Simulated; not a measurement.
Task: The mean radii <r> (bohr) of the occupied orbitals of an atom or ion are listed with their occupations. All-electron calculation, Dirac Kohn-Sham, LDA (Slater exchange, Perdew-Zunger correlation), spin-unpolarised, spherical densities, finite nucleus; Fermi nuclear charge, rms radius of each element as measured or else 0.836 A^(1/3) + 0.57 fm. Program: a radial shooting solver on a logarithmic mesh with Libxc functionals.

| orbital | occ. | <r> |
|---|---|---|
| 1s1/2 | 2 | 0.01035 |
| 2s1/2 | 2 | 0.04248 |
| 2p1/2 | 2 | 0.03321 |
| 2p3/2 | 4 | 0.04606 |
| 3s1/2 | 2 | 0.1121 |
| 3p1/2 | 2 | 0.1039 |
| 3p3/2 | 4 | 0.1268 |
| 3d3/2 | 4 | 0.1082 |
| 3d5/2 | 6 | 0.1145 |
| 4s1/2 | 2 | 0.2408 |
| 4p1/2 | 2 | 0.2364 |
| 4p3/2 | 4 | 0.2788 |
| 4d3/2 | 4 | 0.2705 |
| 4d5/2 | 6 | 0.2819 |
| 4f5/2 | 6 | 0.2616 |
| 4f7/2 | 8 | 0.2669 |
| 5s1/2 | 2 | 0.4791 |
| 5p1/2 | 2 | 0.4880 |
| 5p3/2 | 4 | 0.5731 |
| 5d3/2 | 4 | 0.6108 |
| 5d5/2 | 6 | 0.6373 |
| 6s1/2 | 2 | 1.003 |
| 6p1/2 | 2 | 1.081 |
| 5f5/2 | 6 | 0.7684 |
| 5f7/2 | 8 | 0.7882 |
| 6p3/2 | 4 | 1.330 |
| 7s1/2 | 2 | 2.705 |
| 6d3/2 | 4 | 1.897 |
| 6d5/2 | 3 | 2.087 |

Name the element and its charge. Open shells, if any, fill j = l - 1/2 first.

Result: Z = 109, meitnerium, charge 0: Mt in [Rn] 5f14 6d7 7s2. The 1s radius gives Z: for a bare nucleus <r> = (2 gamma + 1)/(2Z) with gamma = sqrt(1 - (Z/c)^2), 0.01015 bohr for Z = 109, and screening makes it slightly larger (0.01035 here). The occupations add up to 109, and the charge is Z minus that.

The run behind this took 0.22 s (wall time) on one thread (processor not recorded).
